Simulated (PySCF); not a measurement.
Bonds: Hf1-C2, Hf1-C5, Hf1-C6, Hf1-C7, Hf1-C8, Hf1-Cl18, Hf1-Cl19, Hf1-Cl20, C2-C3, C2-C5, C2-C8, C3-C4, C5-C6, C6-C7, C7-C8. C3 carries H9, H10; C4 carries H11, H12, H13; C5 carries H14; C6 carries H15; C7 carries H16; C8 carries H17.

PySCF 2.14.0 with density-fitted response routines calculation with σ from GIAO-B3LYP/pcSseg-1 (def2-TZVP on Hf) and geometry: PBE0-D3(BJ)/def2-SVP; one averaged value for each set of equivalent atoms, scalar relativity only through the core potential, one computed conformer, no solvent model.

Chemical shifts δ = σref − σ; ¹³C and ¹H against TMS; HCl for ³⁵Cl, all at this level.

| atoms | nucleus | count | δ (ppm) |
| --- | --- | --- | --- |
| C3 | ¹³C | 1 | 28.2 |
| H15/H16 | ¹H | 2 | 6.41 |
| C6/C7 | ¹³C | 2 | ? |
| H9/H10 | ¹H | 2 | 2.52 |
| H11/H12/H13 | ¹H | 3 | 1.31 |
| C2 | ¹³C | 1 | 141.0 |
| Cl18/Cl19/Cl20 | ³⁵Cl | 3 | ? |
| C5/C8 | ¹³C | 2 | 122.7 |
| C4 | ¹³C | 1 | ? |
| H14/H17 | ¹H | 2 | 6.52 |

Q: Estimate the values marked ?.

A: 
- C6/C7: 119.6 ppm, carbon bonded to 2 C, Hf, H
- C4: 20.6 ppm, carbon bonded to C, 3 H
- Cl18/Cl19/Cl20: 376 ppm, chlorine bonded to Hf

Hf is described by an effective core potential, so it has no shielding of its own here; spin–orbit effects on the atoms bonded to it, which can be large, are absent, and the values of these neighbours are rough. Shifts are as computed, not scaled to solution data. Of 1211 compounds with measured shifts, 218 miss one by over three times the rms of a fit or turn the order of signals round; such compounds aren't used in these exercises. The averaged Cl atoms aren't alike in the static structure (σ from 537 to 567 ppm); the average presumes fast exchange among these sites.

Cost: the B3LYP/pcSseg-1 Hf:def2-TZVP NMR shielding run behind this (20 atoms in its input) took 2 min of wall time on one thread of AMD EPYC, with a peak memory of 1.6 GiB. The host was shared, so the time is rough.
